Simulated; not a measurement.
The aim was a calculation of iodine (I2), singlet, at a GFN2-xTB geometry (core potentials on I) with HF/def2-SVP.

The program was given this input:
Input:
```yaml
crystal:
  periodic: [false, false, false]
  atoms:
    - {symbol: I, position_ang: [-0.00000000, -0.00000000, -2.51696636]}
    - {symbol: I, position_ang: [0.00000000, 0.00000000, 2.51696636]}
basis:
  gaussian:
    orbitals: def2-SVP
hamiltonian:
  xc: hf
```

Output, abridged:

```
Functional definition: HF
671 factors; integrals over basis functions are off by at most 1.4e-4 eV
mean field evaluation 1: about -16140.7778 eV, gradient 4.2e0 eV
mean field evaluation 2: about -16140.7778 eV, gradient 4.2e0 eV
mean field evaluation 4: about -16140.8755 eV, gradient 2.0e-1 eV
mean field evaluation 8: about -16140.8750 eV, gradient 1.8e-5 eV
mean field evaluation 16: about -16140.5675 eV, gradient 3.9e0 eV
mean field evaluation 32: about -16139.7087 eV, gradient 1.2e1 eV
mean field evaluation 64: about -16140.7274 eV, gradient 5.8e0 eV
mean field -16140.87495552 eV, -593.1662139373 hartree, gradient 1.3e-5 eV, S^2 0.000000; 3 other end points of the search recorded, 0 dependent functions left out
reference -16140.87495552 eV, -593.1662139373 hartree; 25, 25 occupied and 27, 27 virtual orbitals, 671 factors
Total energy: -16140.87495552 eV, -593.1662139373 hartree
```

Task: Why isn't this the intended calculation, and what should change?

Result: Coordinates in bohr were typed under position_ang. The run ends without an error, but with the wrong result: -593.16621 Eh against -593.31616 Eh for the correct input (94.1 kcal/mol). Mend: convert them to ångström.
Input:
```diff
   atoms:
-    - {symbol: I, position_ang: [-0.00000000, -0.00000000, -2.51696636]}
-    - {symbol: I, position_ang: [0.00000000, 0.00000000, 2.51696636]}
+    - {symbol: I, position_ang: [-0.00000000, -0.00000000, -1.33192124]}
+    - {symbol: I, position_ang: [0.00000000, 0.00000000, 1.33192124]}
 basis:
```
